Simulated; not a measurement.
**Worked example: MgH(NH2) + C2H5O2Si → MgNH2 + C2H6O2Si**

Species: MgH(NH2), singlet; C2H5O2Si `[H]/[C]=C\[SiH](O)O`, doublet; MgNH2 `[NH2][Mg]`, doublet; C2H6O2Si `C=C[SiH](O)O`, singlet. A radical takes H: the energy is the difference in strength between the Mg–H bond broken and the C–H bond made.

Shapes, held fixed at every level: PBE0-D4/def2-TZVP. Flexible molecules stand in one conformer, not always the lowest. Programs: an electronic-structure code. Electronic energies: no zero-point or thermal term.

At B2PLYP/def2-TZVPP; 1 Eh = 2625.50 kJ/mol:

```
 species  energy (Eh)
MgH(NH2)  -256.546848
C2H5O2Si  -518.992683
   MgNH2  -255.934067
C2H6O2Si  -519.671633
```

Work out ΔE of the reaction at this level.


1. Products less reactants: (-255.934067) + (-519.671633) − [(-256.546848) + (-518.992683)] = -0.066169 Eh = -173.7 kJ/mol.

Other levels give -179.1 (PBE0-D4/def2-TZVPP) to -155.4 kJ/mol (HF/def2-TZVPP). No measured value is set beside it here. Spin contamination: C2H5O2Si (⟨S²⟩ up to 0.92). Open shells run unrestricted unless RO is named. Correlated rows may include outer-core shells of Mg, which these sets cover unevenly.

Timing: 31 timed runs behind this (inputs of 4 to 11 atoms) needed 0.75 s to 2.3 min of wall time each (median 3.9 s), on 2 to 4 threads of AMD EPYC 7R13 or Arm Neoverse V2 (where recorded), plus one NVIDIA H100 GPU for one of the runs. Some hosts and some GPUs were shared, and the program was a development build.
